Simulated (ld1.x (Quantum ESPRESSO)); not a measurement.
Logarithmic derivatives: hydrogen (H), TM

```
Element                 : hydrogen
Generator               : ld1.x (Quantum ESPRESSO) 7.5
Type                    : norm-conserving Troullier–Martins (Kleinman–Bylander form)
Functional              : PBE
Relativity              : scalar-relativistic
Frozen core             : none
Valence charge          : 1
Reference configuration : 1s1
Partial waves           : 1s (bound): rc 0.65 bohr; 2p channel at -0.05 Ry: rc 0.65 bohr
Local potential         : all-electron potential smoothed inside 0.55 bohr (lloc = -1)
Core correction         : none
```

The phase is arctan(r·u′/u) with u = r·R(r), unwrapped; energies in Ry, scanned from -2 to 5 Ry. A pole is an energy at which the radial function vanishes at the test radius. The pseudo phase is shifted by a multiple of π to meet the all-electron one at the reference energy, and phase errors are pseudo minus all-electron; the curves can meet again beyond the range given. Levels narrower than the energy grid can be missing from the lists of poles.

```
channel  radius (bohr)  reference energy (Ry)  poles, all-electron  poles, pseudo  unbroken range about the reference energy with phases within 0.05 rad  phase error 1 Ry above the reference energy (rad)
      s           0.70                  -0.48                 none           none                                                        the whole range                                             +0.000
      p           0.70                  -0.05                 none           none                                                        the whole range                                             +0.000
```

Phases in the s channel:

```json
{"E (Ry)": "-2.00", "all-electron": "0.575", "pseudo": "0.575"}
{"E (Ry)": "-1.76", "all-electron": "0.539", "pseudo": "0.539"}
{"E (Ry)": "-1.52", "all-electron": "0.500", "pseudo": "0.500"}
{"E (Ry)": "-1.28", "all-electron": "0.459", "pseudo": "0.459"}
{"E (Ry)": "-1.04", "all-electron": "0.414", "pseudo": "0.414"}
{"E (Ry)": "-0.80", "all-electron": "0.367", "pseudo": "0.367"}
{"E (Ry)": "-0.56", "all-electron": "0.318", "pseudo": "0.318"}
{"E (Ry)": "-0.32", "all-electron": "0.265", "pseudo": "0.265"}
{"E (Ry)": "-0.08", "all-electron": "0.208", "pseudo": "0.208"}
{"E (Ry)": "0.16", "all-electron": "0.150", "pseudo": "0.150"}
{"E (Ry)": "0.40", "all-electron": "0.088", "pseudo": "0.088"}
{"E (Ry)": "0.64", "all-electron": "0.024", "pseudo": "0.024"}
{"E (Ry)": "0.88", "all-electron": "-0.042", "pseudo": "-0.042"}
{"E (Ry)": "1.12", "all-electron": "-0.110", "pseudo": "-0.110"}
{"E (Ry)": "1.36", "all-electron": "-0.179", "pseudo": "-0.178"}
{"E (Ry)": "1.60", "all-electron": "-0.248", "pseudo": "-0.247"}
{"E (Ry)": "1.84", "all-electron": "-0.317", "pseudo": "-0.316"}
{"E (Ry)": "2.08", "all-electron": "-0.385", "pseudo": "-0.384"}
{"E (Ry)": "2.32", "all-electron": "-0.451", "pseudo": "-0.451"}
{"E (Ry)": "2.56", "all-electron": "-0.516", "pseudo": "-0.515"}
{"E (Ry)": "2.80", "all-electron": "-0.578", "pseudo": "-0.578"}
{"E (Ry)": "3.04", "all-electron": "-0.638", "pseudo": "-0.637"}
{"E (Ry)": "3.28", "all-electron": "-0.695", "pseudo": "-0.694"}
{"E (Ry)": "3.52", "all-electron": "-0.749", "pseudo": "-0.748"}
{"E (Ry)": "3.76", "all-electron": "-0.799", "pseudo": "-0.799"}
{"E (Ry)": "4.00", "all-electron": "-0.847", "pseudo": "-0.847"}
{"E (Ry)": "4.24", "all-electron": "-0.892", "pseudo": "-0.891"}
{"E (Ry)": "4.48", "all-electron": "-0.934", "pseudo": "-0.933"}
{"E (Ry)": "4.72", "all-electron": "-0.974", "pseudo": "-0.973"}
{"E (Ry)": "4.96", "all-electron": "-1.011", "pseudo": "-1.010"}
```

Run time: the run behind this took 0.26 s of wall time on one thread (processor not recorded).
